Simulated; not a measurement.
C2H6F2Si, SMILES C[C@@H](F)[SiH2]F.

Coordinates come from a PBE0-D3(BJ)/def2-SVP optimisation. The structure was generated by enumeration; whether it is a known compound was not checked. One conformer was computed; it need not be the lowest.

Two levels are set side by side: PBE/def2-SVPD and CAM-B3LYP/def2-SVPD. Energy differences of separate SCF runs at the same geometry; the states with an electron removed or added have multiplicity 2 and 2. Differences are taken from unrounded values.

| quantity | CAM-B3LYP |
|---|---|
| vertical ionisation energy (eV) | 10.97 |
| vertical singlet–triplet gap (eV) | 7.16 |

Q: What does PBE give, and how far is it from CAM-B3LYP? (An estimate is asked for; the answer gives what the named calculation found.)

A: 
```tsv
quantity	PBE	PBE minus CAM-B3LYP
vertical ionisation energy (eV)	10.32	-0.65
vertical singlet–triplet gap (eV)	6.27	-0.89
```
